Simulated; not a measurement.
## A rate constant, worked out

An elementary step of AlH₃OF₂, closed shell (AlHF₂ ([F][AlH][F]) + H₂O → AlHOF₂ ([OH][Al]([F])[F]) + H₂; Al–H, H–O broken or loosened, Al–O, H–H formed or tightened). The start structure is the complex of the reactants, bound by 1.10 eV, and the electronic barrier above it is 0.921 eV by CCSD(T) at an estimated basis limit (MP2 extrapolated from triple and quadruple zeta, plus CCSD(T) − MP2 in triple zeta). Basis: def2-TZVPP and def2-QZVPP; cores frozen in the correlated methods. Extrapolation: Hartree–Fock as exp(−7.88 √X), correlation as X^−2.97. Harmonic wavenumbers at PBE0-D4/def2-TZVP, in cm⁻¹:

Start: 126, 162, 210, 261, 410, 439, 571, 671, 686, 763, 882, 1620, 1958, 3794, 3898.

Saddle: 1216i, 178, 229, 319, 364, 522, 670, 737, 810, 935, 1088, 1375, 1729, 1975, 3873.

**Question.** Work out the transition-state-theory rate constant at 700 K from these numbers alone (harmonic vibrations; rotation, path degeneracy and anharmonicity left out), and the Wigner tunnelling factor. Use 1 cm⁻¹ = 1.2398 × 10⁻⁴ eV and k_B = 8.617 × 10⁻⁵ eV/K.

**Answer.** Zero-point energies, half the sums: start 16451/2 cm⁻¹ = 1.0198 eV; saddle, real modes only, 14804/2 cm⁻¹ = 0.9177 eV.
Barrier with zero-point energy: 0.921 + 0.9177 − 1.0198 = 0.8189 eV.
k_BT = 0.06032 eV, so the barrier is 13.58 k_BT.
Vibrational partition functions from the zero-point level, ln q = −Σ ln(1 − exp(−hν/k_BT)): start 7.157, saddle 5.082.
k = (k_BT/h) exp(ln q‡ − ln q) exp(−E0/k_BT), with log₁₀(k_BT/h in s⁻¹) = 13.16: log₁₀ k = 13.16 + (-2.075 − 13.58)/2.3026 = 6.36, so k ≈ 2 × 10^(6) s⁻¹.
Wigner factor: 1 + (hν‡/k_BT)²/24 = 1 + (2.50)²/24 = 1.26. A change of 1 kcal/mol (0.043 eV) in the barrier would change k by a factor of 2.1 at this temperature.

The T1 diagnostic stays at or below 0.013.

The step is the kind of ligand exchange by which a precursor binds to a hydroxyl group, or is hydrolysed, in atomic layer deposition of oxides.

Labels in which every atom is bracketed show which atoms are joined, not bond orders.

For scale, one of the runs: CCSD(T)/def2-TZVPP, 177 basis functions (an equivalent command: `dft run in.yaml --threads 2`). Time: 55 s of wall clock on 2 CPU threads; the host was shared. Peak host memory: 1.7 GiB.
